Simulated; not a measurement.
Someone proposes this structure and relaxes it. [BH2]+ (intended: bonds B1–H2, B1–H3), all coordinates scaled by 0.88.

```xyz
3

B      0.0004    -0.0017    -0.0002
H     -1.0341    -0.0056     0.0137
H      1.0337     0.0073    -0.0136
```
Charge +1, spin multiplicity 1.

### Question
Where does a relaxation with frozen-core CCSD(T)/def2-TZVP, restricted take it?

### Answer
After 5 energy evaluations the energy has fallen by 16.2 kcal/mol and the intended bonds are there. The end point (D∞h): minimum.

Final geometry:
```xyz
3

B      0.0000     0.0000     0.0000
H     -1.1769    -0.0073     0.0155
H      1.1769     0.0073    -0.0156
```

Bonds are judged by distance (1.2 times the sum of covalent radii, 1.32 for bridging hydrogen, 1.5 where pieces are held stiffly; atoms across a flat four-ring of two O, N, S or halogen bridges, and doubly bridged s-block atoms, are not joined).
